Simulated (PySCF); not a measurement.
vanadium atom (V), quartet (typed; the unrestricted solution is spin-contaminated); PySCF with PBE/cc-pVDZ, IEF-PCM(tetrahydrofuran).

Here is a job for PySCF.
```python
from pyscf import gto, scf, dft, solvent

mol = gto.Mole()
mol.atom = '''
    V     0.000000    0.000000    0.000000
'''
mol.basis = 'cc-pvdz'
mol.charge = 0
mol.spin = 3
mol.verbose = 4
mol.build()

mf = dft.UKS(mol)
mf.xc = 'pbe'
mf = mf.PCM()
mf.with_solvent.method = 'IEF-PCM'
mf.with_solvent.eps = 7.4257
mf.kernel()
```

Output, abridged:

```
PySCF version 2.14.0

[INPUT] verbose = 4
[INPUT] num. atoms = 1
[INPUT] num. electrons = 23
[INPUT] charge = 0
[INPUT] spin (= nelec alpha-beta = 2S) = 3
[INPUT] symmetry False subgroup None
[INPUT] Mole.unit = angstrom
[INPUT] Symbol           X                Y                Z      unit          X                Y                Z       unit  Magmom
[...]
nuclear repulsion = 0
number of shells = 7
number of NR pGTOs = 122
number of NR cGTOs = 43
basis = cc-pvdz
ecp = {}

******** <class 'pyscf.solvent._attach_solvent.PCMUKS'> ********
method = PCMUKS
initial guess = minao
damping factor = 0
level_shift factor = 0
DIIS = <class 'pyscf.scf.diis.CDIIS'>
diis_start_cycle = 1
diis_space = 8
diis_damp = 0
SCF conv_tol = 1e-09
SCF conv_tol_grad = None
SCF max_cycles = 50
direct_scf = True
direct_scf_tol = 1e-13
number electrons alpha = 13  beta = 10
XC library pyscf.dft.libxc version 7.1.2
    S. Lehtola, C. Steigemann, M. J. T. Oliveira, and M. A. L. Marques,  SoftwareX 7, 1–5 (2018)
XC functionals = pbe
    J. P. Perdew, K. Burke, and M. Ernzerhof,  Phys. Rev. Lett. 77, 3865 (1996)
    J. P. Perdew, K. Burke, and M. Ernzerhof,  Phys. Rev. Lett. 78, 1396 (1997)
    J. P. Perdew, K. Burke, and M. Ernzerhof,  Phys. Rev. Lett. 77, 3865 (1996)
    J. P. Perdew, K. Burke, and M. Ernzerhof,  Phys. Rev. Lett. 78, 1396 (1997)
radial grids:
    Treutler-Ahlrichs [JCP 102, 346 (1995); DOI:10.1063/1.469408] (M4) radial grids

becke partition: Becke, JCP 88, 2547 (1988); DOI:10.1063/1.454033
pruning grids: <function nwchem_prune>
grids dens level: 3
symmetrized grids: False
atomic radii adjust function: <function treutler_atomic_radii_adjust>
small_rho_cutoff = 0
******** <class 'pyscf.solvent.pcm.PCM'> (In testing) ********

WARN: PCM is an experimental feature. It is still in testing.
Features and APIs may be changed in the future.

lebedev_order = 29 (302 grids per sphere)
eps = 7.4257
frozen = False
Set gradient conv threshold to 3.16228e-05
tot grids = 20904
PCM E_diel = -0.0011186268843838
Solvent Energy = -0.0011186268843838
init E= -943.470680134708

PCM E_diel = -0.000276228372741398
Solvent Energy = -0.000276228372741398
cycle= 1 E= -943.02698928961  delta_E= 0.444  |g|= 0.948  |ddm|= 2.37
PCM E_diel = -0.100159537579012
Solvent Energy = -0.100159537579012
cycle= 2 E= -939.762143119666  delta_E= 3.26  |g|= 2.07  |ddm|= 7.84
PCM E_diel = -0.00114735909136593
Solvent Energy = -0.00114735909136593
[...]
PCM E_diel = -0.000753679405639786
Solvent Energy = -0.000753679405639786
cycle= 32 E= -943.663769962179  delta_E= 5.42e-07  |g|= 5.68e-05  |ddm|= 0.022
PCM E_diel = -0.000753725498208463
Solvent Energy = -0.000753725498208463
cycle= 33 E= -943.663770041106  delta_E= -7.89e-08  |g|= 3.58e-05  |ddm|= 0.00334
PCM E_diel = -0.000753702666262658
Solvent Energy = -0.000753702666262658
cycle= 34 E= -943.663769894028  delta_E= 1.47e-07  |g|= 3.72e-05  |ddm|= 0.00646
PCM E_diel = -0.000753540060720228
Solvent Energy = -0.000753540060720228
cycle= 35 E= -943.663769683208  delta_E= 2.11e-07  |g|= 5.17e-05  |ddm|= 0.00985
PCM E_diel = -0.000754304929041516
Solvent Energy = -0.000754304929041516
cycle= 36 E= -943.663769616799  delta_E= 6.64e-08  |g|= 0.000299  |ddm|= 0.00157
PCM E_diel = -0.000749212815418486
Solvent Energy = -0.000749212815418486
cycle= 37 E= -943.66376566436  delta_E= 3.95e-06  |g|= 0.00185  |ddm|= 0.0876
PCM E_diel = -0.000749199144143381
Solvent Energy = -0.000749199144143381
cycle= 38 E= -943.663765715251  delta_E= -5.09e-08  |g|= 0.00184  |ddm|= 0.00524
PCM E_diel = -0.000753784666613121
Solvent Energy = -0.000753784666613121
cycle= 39 E= -943.663769197599  delta_E= -3.48e-06  |g|= 3.97e-05  |ddm|= 0.0624
PCM E_diel = -0.000753130427786094
Solvent Energy = -0.000753130427786094
cycle= 40 E= -943.663768920468  delta_E= 2.77e-07  |g|= 0.000269  |ddm|= 0.025
PCM E_diel = -0.000754094020551322
Solvent Energy = -0.000754094020551322
cycle= 41 E= -943.663768995385  delta_E= -7.49e-08  |g|= 0.000107  |ddm|= 0.00219
PCM E_diel = -0.000753897786016838
Solvent Energy = -0.000753897786016838
cycle= 42 E= -943.663768980885  delta_E= 1.45e-08  |g|= 1.12e-05  |ddm|= 0.00839
PCM E_diel = -0.000753869047841132
Solvent Energy = -0.000753869047841132
cycle= 43 E= -943.66376897977  delta_E= 1.11e-09  |g|= 1.84e-05  |ddm|= 0.00249
PCM E_diel = -0.000753969157506331
Solvent Energy = -0.000753969157506331
cycle= 44 E= -943.663768984734  delta_E= -4.96e-09  |g|= 3.09e-05  |ddm|= 0.000709
PCM E_diel = -0.000753945245172701
Solvent Energy = -0.000753945245172701
cycle= 45 E= -943.663768985269  delta_E= -5.35e-10  |g|= 2.25e-05  |ddm|= 7.16e-05
PCM E_diel = -0.00075391769354998
Solvent Energy = -0.00075391769354998
Extra cycle  E= -943.663768964786  delta_E= 2.05e-08  |g|= 0.000171  |ddm|= 0.000541
SCF not converged.
SCF energy = -943.663768964786 after 50 cycles  <S^2> = 4.3228305  2S+1 = 4.2768355
```

The run did not converge; its last values are not results.
